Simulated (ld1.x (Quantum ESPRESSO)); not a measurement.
## Which change was made? (Po, TM)

ld1.x (Quantum ESPRESSO) 7.5 input, shortened:

```
&input
   title='Po', zed=84., rel=2, dft='PBE', iswitch=3,
   config='[Xe] 4f14 5d10 6s2 6p3.5', rel_dist='average'
 /
 &inputp
   pseudotype=2, tm=.true., lloc=-2, rcloc=1.45,
   nlcc=.true., new_core_ps=.true., rcore=1.30
 /
3
6S  1  0   2.00   0.00  1.85  1.85  0.0
6P  2  1   3.50   0.00  2.30  2.30  0.0
5D  3  2  10.00   0.00  1.85  1.85  0.0
 &test
   configts(1)='5d10 6s2 6p3.5'
 /
```

Open shells are filled in proportion to 2j + 1 (rel_dist='average').

Cutoffs, loose and tight: the cutoffs (Ry, on a coarse ladder) from which the occupation-weighted sum of valence levels, in a spherical-Bessel basis at the reference potential, stays within 10 and 1 mRy of its value at 400 Ry. They do not see the model core or the augmentation charge, which bear on the density cutoff. Test errors are all-electron minus pseudo excitation energies from the reference, over the configurations 5d10 6s2 6p4; 5d10 6s2 6p3; 5d10 6s2 6p2; 5d10 6s0 6p6; 5d10 6s2 6p4.3; 5d10 6s1 6p4; 5d10 6s2 6p1; variants that change the core or the reference have their own tests. The largest error is taken over the tests solved by every variant that gives reliable tests at all: 5d10 6s1 6p4; 5d10 6s2 6p1; 5d10 6s2 6p2; 5d10 6s2 6p3; 5d10 6s2 6p4; 5d10 6s2 6p4.3.

The base gives: outcome: generated; cutoff, loose: 60 Ry; cutoff, tight: 100 Ry; bound ghosts: s; largest test error (meV): +26.

**Question.** After one change the result is: outcome: generated; cutoff, loose: 50 Ry; cutoff, tight: 80 Ry; bound ghosts: none; largest test error (meV): +9.3. Which change was it?
A. all radii but the core radius scaled by about 1.26 (s 2.34, p 2.90, d 2.34 bohr); local potential all-electron potential smoothed inside 1.82 bohr (lloc = -2)
B. wave 6s (bound): rc 1.85 bohr becomes 6s (bound): rc 1.22 bohr
C. wave 5d (bound): rc 1.85 bohr becomes 5d (bound): rc 2.34 bohr

**Answer.** A. The others give: wave 5d (bound): rc 1.85 bohr becomes 5d (bound): rc 2.34 bohr → outcome: generated; cutoff, loose: 50 Ry; cutoff, tight: 80 Ry; bound ghosts: s; largest test error (meV): +25 | wave 6s (bound): rc 1.85 bohr becomes 6s (bound): rc 1.22 bohr → outcome: generated; cutoff, loose: 180 Ry; cutoff, tight: over 300 Ry; bound ghosts: s; largest test error (meV): -91.

Time and hardware: 4 timed runs behind this took 2.2 to 2.5 s of wall time each, on one thread (processor not recorded).
